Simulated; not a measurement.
The selenium ion Se4+, 30 electrons, occupied as [Ar] 3d9.75 4s2 4p0.25 (fractional occupations, a model configuration). Calculated with a radial shooting solver on a logarithmic mesh with Libxc functionals: Dirac Kohn-Sham, PBE, spin-unpolarised, spherical densities, point nucleus; open shells fill j = l - 1/2 first.

Spin-orbit splittings of the eigenvalues, e(l+1/2) - e(l-1/2), with zeta = 2 splitting/(2l+1) and mean radii in bohr:

| shell | occ. | splitting (eV) | zeta (eV) | <r> j=l-1/2 | <r> j=l+1/2 |
|---|---|---|---|---|---|
| 2p | 6 | 41.77 | 27.85 | 0.1685 | 0.1723 |
| 3p | 6 | 5.924 | 3.949 | 0.5797 | 0.5901 |
| 3d | 9.75 | 0.9175 | 0.3670 | 0.6160 | 0.6200 |
| 4p | 0.25 | 0.6926 | 0.4617 | 1.761 | 1.784 |
| 4d | 0 | 0.07827 | 0.03131 | 2.350 | 2.357 |

Run time: the calculation behind this needed 0.12 s of wall time on one thread (processor not recorded).
